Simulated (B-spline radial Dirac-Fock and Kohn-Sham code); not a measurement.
**Auger decay of the L1 hole in Cm⁺**

System: the Cm⁺ ion in the configuration [Rn] 5f6 7s2 7p1 (not the ground configuration).

Method: one-electron (LDA, Dirac) transition rates at Dirac-Fock energies. Computed with a radial B-spline solver. Kinetic energies are configuration averages from the vacuum level; the two-hole energies are estimated from single-hole states.

| transition | kinetic energy (eV) | width (meV) | share (%) |
| --- | --- | --- | --- |
| L1-L2N6 | 318.6 | 199 | 1.4 |
| L1-L2N7 | 333.5 | 266 | 1.9 |
| L1-L3M3 | 564.5 | 432 | 3.1 |
| L1-L3M4 | 1161.5 | 3410 | 24.7 |
| L1-L3M5 | 1389.3 | 4090 | 29.6 |
| L1-L3N1 | 3785.1 | 252 | 1.8 |
| L1-L3N4 | 4556.1 | 544 | 3.9 |
| L1-L3N5 | 4613.0 | 635 | 4.6 |
| L1-L3N6 | 5000.2 | 341 | 2.5 |
| L1-L3N7 | 5015.2 | 406 | 2.9 |
| L1-L3O5 | 5395.7 | 125 | 0.9 |
| L1-M1M2 | 12124.7 | 181 | 1.3 |
| L1-M1M3 | 13232.7 | 251 | 1.8 |
| L1-M1M4 | 13833.6 | 182 | 1.3 |
| L1-M1M5 | 14050.9 | 212 | 1.5 |
| L1-M4M5 | 16158.5 | 284 | 2.1 |

Coster-Kronig rates are the weakest part of this model and often come out 1.5 to 2.5 times too large. The listed channels hold 85 % of the non-radiative rate. Summed by principal shells, of 13.8 eV in all: LLM 57.4 %, LLN 20.7 %, LMM 10.3 %, LLO 4.7 %, LMN 4.6 %, LMO 1.0 %.
